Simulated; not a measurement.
Reactions of C3H5NSe, SMILES `C=CN=C[SeH]`.

Isolated molecules relaxed with PBE0-D4/def2-TZVP; ΔE leaves out vibrations. CCSD(T)/CBS is the MP2 limit (def2-TZVPP, def2-QZVPP) plus CCSD(T) − MP2 in def2-TZVPP, frozen cores. Double bonds are as drawn, so ΔE can hold a change between cis and trans. Functionals use def2-TZVPP. B3LYP here is the variant with VWN-RPA as its local correlation; programs differ in this. For Br, Ga, Se outer-core shells are correlated without core-valence functions, which leaves a few kJ/mol of doubt a bond. Scalar relativity is left out up to krypton. Each species was taken in one conformer, which may not be the lowest.

```
                                                                reaction  ωB97M-V (kcal/mol)  ωB97X-V (kcal/mol)  B3LYP-D4 (kcal/mol)
          `C=C/N=C\[SeH]` + `Cl[SiH2]Br` → `C=C[SiH](Cl)Br` + `N=C[SeH]`               -10.1                -9.3                 -8.0
        `C=C/N=C\[SeH]` + `C[SiH](F)Cl` → `C[Si](F)(Cl)[SeH]` + `C=CN=C`               -21.8               -21.1                -20.3
`C=C/N=C\[SeH]` + `[CH3][AlH][CH3]` → `[CH3][Al]([CH3])[SeH]` + `C=CN=C`               -38.3               -37.6                -36.7
         `C=C/N=C\[SeH]` + `O=CO[SiH3]` → `O=C([SeH])O[SiH3]` + `C=CN=C`                -0.7                -0.7                 -0.7
        `C=C/N=C\[SeH]` + `[F][GaH][F]` → `[F][Ga]([F])[SeH]` + `C=CN=C`               -28.2               -28.1                -27.4
                     `C=C/N=C\[SeH]` + `C=CCC` → `C=CCCC=C` + `N=C[SeH]`                 0.1                 0.3                  2.4
                     `C=C/N=C\[SeH]` + `BNCC` → `CC[SeH]` + `BN/C=N/C=C`                -4.7                -5.0                 -3.4
```

Q: Give the CCSD(T)/CBS values in the same order. (Best estimate.)

A: the program gave: -9.5, -21.8, -39.2, -0.3, -29.0, 0.6, -3.5 kcal/mol.

Largest T1 diagnostic: 0.016, for `O=CO[SiH3]`.

Wall times of runs on species here (4 to 16 atoms): PBE0-D4/def2-TZVPP single point (18 runs), 0.65 to 7.5 s each on 2 to 4 threads, plus one NVIDIA H100 GPU for one of the runs; PBE0-D4/def2-TZVP vibrational analysis (15 runs), 9 s to 5.4 min each on 2 to 4 threads, plus one NVIDIA H100 GPU for one of the runs. They ran on various AMD EPYC and Arm Neoverse processors (where recorded). Some hosts and some GPUs were shared, and the program was a development build.
